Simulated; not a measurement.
Kohn–Sham single points on `B[SiH2]C=N`.

```yaml
crystal:
  periodic: [false, false, false]
  atoms:
    - {symbol: B, position_ang: [-1.240350, 1.224832, -0.841288]}
    - {symbol: Si, position_ang: [-0.446936, -0.500172, -0.192687]}
    - {symbol: C, position_ang: [1.359044, -0.298150, 0.353095]}
    - {symbol: N, position_ang: [1.830037, -0.576812, 1.497278]}
    - {symbol: H, position_ang: [-0.582547, 1.963541, -1.513839]}
    - {symbol: H, position_ang: [-2.369096, 1.541623, -0.610661]}
    - {symbol: H, position_ang: [-0.483645, -1.417823, -1.373941]}
    - {symbol: H, position_ang: [-1.162790, -1.149699, 0.941588]}
    - {symbol: H, position_ang: [2.073783, 0.110732, -0.372981]}
    - {symbol: H, position_ang: [1.105602, -0.949373, 2.116435]}
basis:
  gaussian: {orbitals: def2-TZVPP}
hamiltonian: {xc: r2scan, dispersion: d4}
output: {forces: true, orbitals: {seedname: orbitals}}
```

```sh
$ dft run in.yaml --threads 2 --pin off --events-out ev --progress --plain --max-ram 4352MiB
```

It prints (some lines left out):

```
Functional definition: r2SCAN
1146 factors; their error is unknown
mean field evaluation 1: about -11168.7316 eV, gradient 5.4e1 eV
mean field evaluation 2: about -11114.1170 eV, gradient 1.2e2 eV
mean field evaluation 4: about -11175.0574 eV, gradient 8.1e0 eV
mean field evaluation 8: about -11175.3179 eV, gradient 1.3e-1 eV
mean field evaluation 16: about -11175.2888 eV, gradient 9.5e-3 eV
mean field -11175.28878580 eV, -410.6842879955 hartree, gradient 2.5e-5 eV, S^2 0.000000; 0 other end points of the search recorded, 0 dependent functions left out
reference -11175.28879994 eV, -410.6842885150 hartree; 19, 19 occupied and 200, 200 virtual orbitals, 1146 factors
Total energy: -11175.33263308 eV, -410.6858993533 hartree
Atom 0 at    -1.240350     1.224832    -0.841288 Å, force    -0.003514    -0.029931    -0.029801 eV/Å
Atom 1 at    -0.446936    -0.500172    -0.192687 Å, force    -0.097196     0.050483    -0.010143 eV/Å
Atom 2 at     1.359044    -0.298150     0.353095 Å, force    -0.094513     0.047273    -0.246734 eV/Å
Atom 3 at     1.830037    -0.576812     1.497278 Å, force     0.170002    -0.052738     0.258230 eV/Å
Atom 4 at    -0.582547     1.963541    -1.513839 Å, force    -0.021753    -0.022359     0.021360 eV/Å
Atom 5 at    -2.369096     1.541623    -0.610661 Å, force     0.044767    -0.000100     0.005050 eV/Å
Atom 6 at    -0.483645    -1.417823    -1.373941 Å, force     0.007452     0.015383     0.005446 eV/Å
Atom 7 at    -1.162790    -1.149699     0.941588 Å, force     0.014599    -0.006868    -0.018621 eV/Å
Atom 8 at     2.073783     0.110732    -0.372981 Å, force     0.014478     0.013143    -0.016795 eV/Å
Atom 9 at     1.105602    -0.949373     2.116435 Å, force    -0.034322    -0.014286     0.032008 eV/Å
Dipole moment:    -0.319340     0.043065    -0.173369 e Å
```

Run time 4.5 s (2 threads of an Arm Neoverse V2 on a shared host); peak host memory 0.26 GiB.

The same input with `hamiltonian: {xc: {name: r2SCAN0}, dispersion: d4}` and no forces (abridged; 4.5 s):

```
Functional definition: r2SCAN0
mean field evaluation 16: about -11174.7999 eV, gradient 3.5e-5 eV
mean field -11174.79986712 eV, -410.6663205652 hartree, gradient 3.5e-5 eV, S^2 0.000000
Total energy: -11174.85138109 eV, -410.6682136687 hartree
```

With the line `hamiltonian: {xc: hse06, dispersion: d4}` and no forces (abridged; 2.9 s):

```
Functional definition: HSE06
mean field evaluation 16: about -11170.2054 eV, gradient 9.5e-5 eV
mean field -11170.20536392 eV, -410.4974756871 hartree, gradient 1.9e-5 eV, S^2 0.000000
Total energy: -11170.34548078 eV, -410.5026248866 hartree
```

Changing it to `hamiltonian: {xc: {name: wB97M-V}}` (abridged; 11 s):

```
Functional definition: wB97M-V
mean field evaluation 16: about -11175.8243 eV, gradient 1.0e-4 eV
mean field -11175.82434873 eV, -410.7039695701 hartree, gradient 3.6e-5 eV, S^2 0.000000
Total energy: -11175.82440535 eV, -410.7039716506 hartree
Atom 0 force    -0.047176     0.118085    -0.017059 eV/Å
Atom 1 force    -0.053607    -0.151691    -0.019979 eV/Å
Atom 2 force    -0.052672     0.055525    -0.156962 eV/Å
Atom 3 force     0.023063    -0.031915     0.111930 eV/Å
Atom 4 force    -0.094845    -0.103755     0.096237 eV/Å
Atom 5 force     0.162979    -0.050286    -0.050206 eV/Å
Atom 6 force    -0.000428     0.100058     0.138580 eV/Å
Atom 7 force     0.078863     0.079970    -0.117193 eV/Å
Atom 8 force    -0.037453    -0.038055     0.076355 eV/Å
Atom 9 force     0.021276     0.022063    -0.061704 eV/Å
Dipole moment:    -0.364323     0.063659    -0.193298 e Å
```

Changing it to `hamiltonian: {xc: {name: r2SCANh}, dispersion: d4}` and no forces (abridged; 4.3 s):

```
Functional definition: r2SCANh
mean field evaluation 16: about -11175.0814 eV, gradient 9.6e-5 eV
mean field -11175.08144691 eV, -410.6766684316 hartree, gradient 4.0e-5 eV, S^2 0.000000
Total energy: -11175.12807055 eV, -410.6783818190 hartree
```

The same input with `hamiltonian: {xc: pbe0, dispersion: d4}` and no forces (abridged; 2.6 s):

```
Functional definition: PBE0
mean field evaluation 16: about -11170.5871 eV, gradient 8.2e-5 eV
mean field -11170.58707805 eV, -410.5115034224 hartree, gradient 8.2e-5 eV, S^2 0.000000
Total energy: -11170.73738720 eV, -410.5170271818 hartree
```

HSE06 is the plane-wave form, built on full-range PBE exchange.
